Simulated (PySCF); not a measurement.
# ⁷³Ge shieldings along a series

GIAO PBE0/pcSseg-1 on PBE0-D3(BJ)/def2-SVP geometries (PySCF 2.14.0 with density-fitted response routines, gas phase, non-relativistic):

| SMILES | IAO charge (e) of Ge | σ(Ge) (ppm) |
| --- | --- | --- |
| [CH3][GeH]1[CH2]C[CH2]1 | 0.773 | 1349.3 |
| [SiH3][CH2][GeH]1[CH2]C[CH2]1 | 0.762 | 1344.9 |
| C=[CH][GeH]1[CH2]C[CH2]1 | 0.761 | 1349.7 |
| F[B](F)[GeH]1[CH2]C[CH2]1 | 0.546 | 1474.7 |
| O=[C](O)[GeH]1[CH2]C[CH2]1 | 0.700 | 1404.7 |

(1) Fit σ(Ge) as a line in the IAO charge of Ge. How well does it hold?

(2) A further member, `c1cs[c]([GeH]2[CH2]C[CH2]2)c1`, has x = 0.765. What does the line predict, and what does the calculation give?

Answers

(1) σ = 1795.8 − 580.4 x, with x in e; correlation -0.99, rms deviation 8.3 ppm, largest 15.2 ppm at `O=[C](O)[GeH]1[CH2]C[CH2]1`. A charge says how many electrons sit at the atom, not how easily they circulate, so such a line holds only within like compounds.

(2) The line gives 1351.8 ppm; the calculation 1373.0 ppm, a difference of 21.2 ppm, outside the usual scatter of the fit.

Spin–orbit effects of the fourth-row atoms are absent.

Run times: 6 timed runs behind this (PBE0/pcSseg-1 NMR shielding; inputs of 14 to 19 atoms) took 22 s to 2.4 min of wall time each (median 40 s), on one thread of various Arm Neoverse and Intel Xeon processors. The hosts were shared, so the times are rough.
